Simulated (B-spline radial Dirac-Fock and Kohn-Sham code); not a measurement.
**Rf³⁺: non-radiative channels of the M3 vacancy**

System: Rf³⁺ in the configuration [Rn] 5f14 7s1 (predicted ground configuration).

Method: independent-particle radiative and Coulomb Auger rates from relativistic LDA hole-state orbitals, with Dirac-Fock energies. Computed with a radial finite-basis atomic code. Kinetic energies are configuration averages from the vacuum level; the two-hole energies are estimated from single-hole states.

```csv
transition,kinetic energy (eV),width (meV),share (%)
M3-M5N6,208.5,3160,24.7
M3-M5N7,234.4,3810,29.8
M3-M5O1,402.6,373,2.9
M3-M5O2,495.9,421,3.3
M3-M5O3,623.7,353,2.8
M3-M5O6,940.2,246,1.9
M3-M5O7,943.7,276,2.2
M3-N3N5,3217.9,292,2.3
M3-N3N7,3681.3,263,2.0
M3-N6N7,4541.7,283,2.2
```

Coster-Kronig rates are the weakest part of this model and often come out 1.5 to 2.5 times too large. The listed channels hold 74 % of the non-radiative rate. Summed by principal shells, of 12.8 eV in all: MMN 54.4 %, MMO 18.6 %, MNN 18.3 %, MNO 5.7 %, MMP 1.9 %, MOO 0.5 %.
